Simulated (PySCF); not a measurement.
Isomers of C8H14O, one GFN2-xTB conformer each. Single-point energies are computed at PBE0/pcSseg-1 (PySCF, gas phase, no added dispersion term), electronic only.

Question: Rank them by PBE0/pcSseg-1 energy, lowest first (kcal/mol).
A. `[CH3:1][CH2:2][CH:3]1[CH2:4][CH2:5][C:6](=[O:7])[CH2:8][CH2:9]1` with C1–C2–C3–C4 -173°, C2–C3–C4–C5 178°, C3–C4–C5–C6 56°, C4–C5–C6–O7 127°, C5–C6–C8–C9 53° (4-ethylcyclohexanone)
B. `CC(C)(C1COCC=1)C`
C. `[CH2:1]=[CH:2][C@@H:3]([CH2:4]/[CH:5]=[CH:6]/[CH3:7])[O:8][CH3:9]` with C1–C2–C3–C4 114°, C2–C3–C4–C5 -172°, C3–C4–C5–C6 117°, C2–C3–O8–C9 71°

Answer: A (0.0), B (27.7), C (49.8).

As drawn, the lowest has a C=O bond, which the highest lacks; the highest has a C=C bond outside aromatic rings, which the lowest lacks. GFN2-xTB itself gives, in the same order: 0.0, 17.4, 51.1. Both levels put the same isomer lowest; measured from each level's own lowest isomer, the values differ by up to 10.3 kcal/mol (CC(C)(C)C1=CCOC1: 17.4 against 27.7).

Q: Which frontier levels, dipoles and rotational constants go with these structures?

A: 
```
              SMILES  HOMO (eV, PBE0/pcSseg-1)  LUMO (eV)  dipole (D)       A, B, C (MHz)
      CCC1CCC(=O)CC1                     -6.93      -0.36        3.35  3698, 944.2, 809.9
    CC(C)(C)C1=CCOC1                     -6.54       0.58        2.03    2942, 1133, 1008
C=C[C@@H](C/C=C/C)OC                     -6.88       0.12        1.17  2568, 776.3, 656.9
```

Cost: 3 timed runs behind this (PBE0/pcSseg-1 NMR shielding; inputs of 23 atoms) needed 43 s to 1.7 min of wall time each, on one thread (processor not recorded).
